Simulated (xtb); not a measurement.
xtb input:

```bash
xtb mol.xyz --gfn 2 --sp --chrg 1 --uhf 0
```
mol.xyz:
```
1

Li     0.00000000     0.00000000     0.00000000
```

Q: What final total energy does it print?

A: 0.16596 Eh (GFN2-xTB).
